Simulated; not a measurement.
Reactions of CH$_{7}$FOSi$_{2}$, SMILES `O[SiH](F)C[SiH3]`.

Gas-phase electronic energies from the program, PBE0-D4/def2-TZVP geometries. CCSD(T)/CBS adds triple-zeta CCSD(T) − MP2 to the extrapolated MP2 energy (def2 sets, frozen cores). This one scheme is used for every species. No spin–orbit coupling; open shells (•) take unrestricted orbitals. For Ge, Se outer-core shells are correlated without core-valence functions, which leaves a few kJ/mol of doubt a bond. Scalar relativity is left out up to krypton. One conformer a species, not always the lowest.

| reaction | MP2/CBS(def2) (kcal/mol) |
| --- | --- |
| `O[SiH](F)C[SiH3]` + `N[SiH2]F` → `O[SiH](F)N[SiH2]F` + `C[SiH3]` | -15.9 |
| `O[SiH](F)C[SiH3]` → `[CH2][SiH3]`• + `O[SiH]F`• | 102.5 |
| `O[SiH](F)C[SiH3]` + `C[SiH](N)O` → `C[Si@H](O)N[Si@@H](O)F` + `C[SiH3]` | -19.1 |
| `O[SiH](F)C[SiH3]` + `[NH2][AlH][SeH]` → `[SiH3][NH][AlH][SeH]` + `C[SiH](O)F` | -13.1 |
| `O[SiH](F)C[SiH3]` + `[OH][GeH]([OH])[OH]` → `[OH][Ge]([OH])([OH])[SiH3]` + `C[SiH](O)F` | -2.4 |
| `O[SiH](F)C[SiH3]` → `[CH2][SiH](O)F`• + `[SiH3]`• | 95.6 |
| `O[SiH](F)C[SiH3]` + H₂S → `O[SiH](F)CS` + SiH₄ | 15.2 |
| `O[SiH](F)C[SiH3]` → `C[SiH2]O[SiH2]F` | -24.1 |
| `O[SiH](F)C[SiH3]` → `FC[SiH3]` + `O[SiH]` | 119.9 |
| `O[SiH](F)C[SiH3]` + NH₃ → `N[SiH](F)C[SiH3]` + H₂O | 9.1 |

(1) Give the CCSD(T)/CBS values in the same order. (An estimate is asked.)

Largest T1 diagnostic: 0.016, for `O[SiH]`.

Answers

(1) The calculation gave: -15.9, 99.2, -19.1, -12.7, -3.4, 91.9, 14.9, -23.6, 113.0, 9.3 kcal/mol.

Wall times of runs on species here (3 to 15 atoms): PBE0-D4/def2-TZVP relaxation (24 runs), 0.6 s to 4 min each on 2 to 4 threads, plus one NVIDIA H100 GPU for 3 of the runs; PBE0-D4/def2-TZVP vibrational analysis (17 runs), 0.8 s to 4.7 min each on 2 to 4 threads. They ran on various AMD EPYC, Arm Neoverse and Intel Xeon processors (where recorded). Some hosts and some GPUs were shared with other jobs. The program was a development build.
